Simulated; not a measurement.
Reactions of FHMg (`[F][MgH]`).

Gas-phase electronic energies from the program, PBE0-D4/def2-TZVP geometries. CCSD(T)/CBS is the MP2 limit (def2-TZVPP, def2-QZVPP) plus CCSD(T) − MP2 in def2-TZVPP, frozen cores. This one scheme is used for every species, atoms too. DFT in def2-TZVPP. Open shells (•) are unrestricted, without spin–orbit coupling. Spin–orbit coupling would lower the free atoms: a little for F. Bonds to Br, Mg are less sure, by a few kJ/mol each and by 10 to 20 or more in all where they break to atoms, as the def2 sets lack core-valence functions. Scalar relativity is left out up to krypton. One conformer a species, not always the lowest.

```
                                                           reaction  MP2/CBS(def2) (eV)  ωB97X-V (eV)  PBE-D4 (eV)  CCSD(T)/CBS(def2) (eV)
`[F][MgH]` + `C[O][Al]([Cl])[O]C` → `[F][Mg][Cl]` + `C[O][AlH][O]C`               -0.36         -0.33        -0.31                   -0.34
                               `[F][MgH]` + H₂S → `[MgH][SH]` + H–F                0.51          0.55         0.49                    0.51
                               `[F][MgH]` + H₂O → `[OH][MgH]` + H–F                0.60          0.65         0.67                    0.62
                                         `[F][MgH]` → F• + `[MgH]`•                6.77          6.21         6.19                    6.44
                               `[F][MgH]` + HBr → `[MgH][Br]` + H–F               -0.33         -0.30        -0.27                   -0.32
                                   `[F][MgH]` → F• + H• + Mg (atom)                8.12          7.67         7.61                    7.81
                       `[F][MgH]` + `CNBF` → `[CH3][Mg][F]` + `NBF`               -0.78         -0.59        -0.65                   -0.71
                             `[F][MgH]` + CH₃OH → `C[O][MgH]` + H–F                0.59          0.68         0.66                    0.61
                          `[F][MgH]` + `CNC` → `C[N](C)[MgH]` + H–F                1.40          1.51         1.40                    1.41
      `[F][MgH]` + `C[CH2][Mg][OH]` → `C[CH2][Mg][F]` + `[OH][MgH]`               -0.01         -0.02        -0.03                    0.00
```

Largest T1 diagnostic: 0.012, for `C[O][AlH][O]C`.

Wall-clock times of runs on species here (2 to 12 atoms): PBE-D4/def2-TZVPP single point (21 runs), 0.2 to 3.9 s each on 2 to 4 threads, plus one NVIDIA H100 GPU for one of the runs; wB97X-V/def2-TZVPP single point (21 runs), 0.4 to 7.5 s each on 2 to 4 threads, plus one NVIDIA H100 GPU for one of the runs; CCSD(T)/def2-QZVPP single point (14 runs), 0.75 s to 2.8 min each on 2 to 4 threads, plus one NVIDIA H100 GPU for 2 of the runs; MP2/def2-QZVPP single point (7 runs), 6 to 17 s each on 2 to 4 threads, plus one NVIDIA H100 GPU for one of the runs. They ran on various AMD EPYC, Arm Neoverse and Intel Xeon processors (where recorded). Some hosts and some GPUs were shared, so the times are rough. The program was a development build.
